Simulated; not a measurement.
The bohrium ion Bh6+, configuration [Xe] 4f14 5d10 5f14 6s1 6p6 6d2 (not the ground configuration).

All-electron calculation, scalar-relativistic Kohn-Sham, PBEsol, spin-polarised, spherical densities, finite nucleus; open shells are filled with parallel spins first (spin-orbit coupling, left out, can overturn this in heavy ions); Fermi nuclear charge, rms radius 5.97 fm (estimated from 0.836 A^(1/3) + 0.57 fm). Program: a radial shooting solver on a logarithmic mesh with Libxc functionals.

Energy parts (eV):
part                       energy
total                 -1128169.83
kinetic                1438633.11
electron-nucleus      -2950451.29
Hartree                 400339.28
exchange-correlation    -16690.94

Orbitals (lengths in bohr, moments of r in powers of bohr; r(90%) holds 90 % of the orbital's charge):
[
 {"orbital": "1s up", "occ.": "1", "eigenvalue (eV)": "-169889.7", "<1/r>": "166.8", "r(90%)": "0.0202", "<r^4>": "8.315e-08", "<r>": "0.01069"},
 {"orbital": "1s down", "occ.": "1", "eigenvalue (eV)": "-169889.6", "<1/r>": "166.8", "r(90%)": "0.0202", "<r^4>": "8.315e-08", "<r>": "0.01069"},
 {"orbital": "2s up", "occ.": "1", "eigenvalue (eV)": "-33884.14", "<1/r>": "39.40", "r(90%)": "0.0707", "<r^4>": "0.00001045", "<r>": "0.04484"},
 {"orbital": "2s down", "occ.": "1", "eigenvalue (eV)": "-33883.98", "<1/r>": "39.40", "r(90%)": "0.0707", "<r^4>": "0.00001045", "<r>": "0.04484"},
 {"orbital": "2p up", "occ.": "3", "eigenvalue (eV)": "-26285.11", "<1/r>": "29.46", "r(90%)": "0.0725", "<r^4>": "0.00001161", "<r>": "0.04412"},
 {"orbital": "2p down", "occ.": "3", "eigenvalue (eV)": "-26284.96", "<1/r>": "29.46", "r(90%)": "0.0725", "<r^4>": "0.00001161", "<r>": "0.04412"},
 {"orbital": "3s up", "occ.": "1", "eigenvalue (eV)": "-9014.083", "<1/r>": "14.21", "r(90%)": "0.172", "<r^4>": "0.0003692", "<r>": "0.1165"},
 {"orbital": "3s down", "occ.": "1", "eigenvalue (eV)": "-9013.982", "<1/r>": "14.21", "r(90%)": "0.172", "<r^4>": "0.0003692", "<r>": "0.1165"},
 {"orbital": "3p up", "occ.": "3", "eigenvalue (eV)": "-6971.321", "<1/r>": "11.50", "r(90%)": "0.187", "<r^4>": "0.0005121", "<r>": "0.1247"},
 {"orbital": "3p down", "occ.": "3", "eigenvalue (eV)": "-6971.220", "<1/r>": "11.50", "r(90%)": "0.187", "<r^4>": "0.0005121", "<r>": "0.1247"},
 {"orbital": "3d up", "occ.": "5", "eigenvalue (eV)": "-5605.195", "<1/r>": "10.43", "r(90%)": "0.177", "<r^4>": "0.0004076", "<r>": "0.1146"},
 {"orbital": "3d down", "occ.": "5", "eigenvalue (eV)": "-5605.071", "<1/r>": "10.43", "r(90%)": "0.177", "<r^4>": "0.0004076", "<r>": "0.1146"},
 {"orbital": "4s up", "occ.": "1", "eigenvalue (eV)": "-2556.230", "<1/r>": "6.228", "r(90%)": "0.356", "<r^4>": "0.006977", "<r>": "0.2490"},
 {"orbital": "4s down", "occ.": "1", "eigenvalue (eV)": "-2556.062", "<1/r>": "6.228", "r(90%)": "0.356", "<r^4>": "0.006976", "<r>": "0.2490"},
 {"orbital": "4p up", "occ.": "3", "eigenvalue (eV)": "-1893.687", "<1/r>": "5.190", "r(90%)": "0.397", "<r^4>": "0.01077", "<r>": "0.2758"},
 {"orbital": "4p down", "occ.": "3", "eigenvalue (eV)": "-1893.510", "<1/r>": "5.190", "r(90%)": "0.397", "<r^4>": "0.01077", "<r>": "0.2758"},
 {"orbital": "4d up", "occ.": "5", "eigenvalue (eV)": "-1373.283", "<1/r>": "4.661", "r(90%)": "0.419", "<r^4>": "0.01312", "<r>": "0.2847"},
 {"orbital": "4d down", "occ.": "5", "eigenvalue (eV)": "-1373.084", "<1/r>": "4.661", "r(90%)": "0.419", "<r^4>": "0.01312", "<r>": "0.2847"},
 {"orbital": "4f up", "occ.": "7", "eigenvalue (eV)": "-871.4468", "<1/r>": "4.313", "r(90%)": "0.415", "<r^4>": "0.01239", "<r>": "0.2720"},
 {"orbital": "4f down", "occ.": "7", "eigenvalue (eV)": "-871.2585", "<1/r>": "4.313", "r(90%)": "0.415", "<r^4>": "0.01239", "<r>": "0.2720"},
 {"orbital": "5s up", "occ.": "1", "eigenvalue (eV)": "-684.6026", "<1/r>": "2.929", "r(90%)": "0.698", "<r^4>": "0.1054", "<r>": "0.4964"},
 {"orbital": "5s down", "occ.": "1", "eigenvalue (eV)": "-684.2624", "<1/r>": "2.929", "r(90%)": "0.698", "<r^4>": "0.1054", "<r>": "0.4964"},
 {"orbital": "5p up", "occ.": "3", "eigenvalue (eV)": "-467.0731", "<1/r>": "2.435", "r(90%)": "0.807", "<r^4>": "0.1869", "<r>": "0.5694"},
 {"orbital": "5p down", "occ.": "3", "eigenvalue (eV)": "-466.7211", "<1/r>": "2.435", "r(90%)": "0.806", "<r^4>": "0.1865", "<r>": "0.5692"},
 {"orbital": "5d up", "occ.": "5", "eigenvalue (eV)": "-282.1212", "<1/r>": "2.066", "r(90%)": "0.937", "<r^4>": "0.3353", "<r>": "0.6484"},
 {"orbital": "5d down", "occ.": "5", "eigenvalue (eV)": "-281.6390", "<1/r>": "2.068", "r(90%)": "0.935", "<r^4>": "0.3331", "<r>": "0.6476"},
 {"orbital": "6s up", "occ.": "1", "eigenvalue (eV)": "-172.8062", "<1/r>": "1.298", "r(90%)": "1.46", "<r^4>": "2.014", "<r>": "1.039"},
 {"orbital": "6s down", "occ.": "0", "eigenvalue (eV)": "-171.1700", "<1/r>": "1.304", "r(90%)": "1.46", "<r^4>": "1.989", "<r>": "1.036"},
 {"orbital": "6p up", "occ.": "3", "eigenvalue (eV)": "-116.6584", "<1/r>": "1.024", "r(90%)": "1.80", "<r^4>": "4.601", "<r>": "1.272"},
 {"orbital": "6p down", "occ.": "3", "eigenvalue (eV)": "-114.5445", "<1/r>": "1.029", "r(90%)": "1.80", "<r^4>": "4.563", "<r>": "1.269"},
 {"orbital": "5f up", "occ.": "7", "eigenvalue (eV)": "-112.2137", "<1/r>": "1.593", "r(90%)": "1.25", "<r^4>": "1.044", "<r>": "0.8162"},
 {"orbital": "5f down", "occ.": "7", "eigenvalue (eV)": "-111.2968", "<1/r>": "1.602", "r(90%)": "1.24", "<r^4>": "1.015", "<r>": "0.8115"},
 {"orbital": "6d up", "occ.": "2", "eigenvalue (eV)": "-70.1665", "<1/r>": "0.7666", "r(90%)": "2.38", "<r^4>": "13.71", "<r>": "1.657"},
 {"orbital": "6d down", "occ.": "0", "eigenvalue (eV)": "-67.8683", "<1/r>": "0.7651", "r(90%)": "2.39", "<r^4>": "14.00", "<r>": "1.662"}
]

The highest occupied level is 6d up at -70.167 eV. The configuration is held as typed, so some empty levels lie below it. The density falls to 0.001 e/bohr^3 at r = 3.04 bohr. Spin moment in Bohr magnetons: 3.

Timing: the calculation behind this took 0.28 s on one thread (processor not recorded).
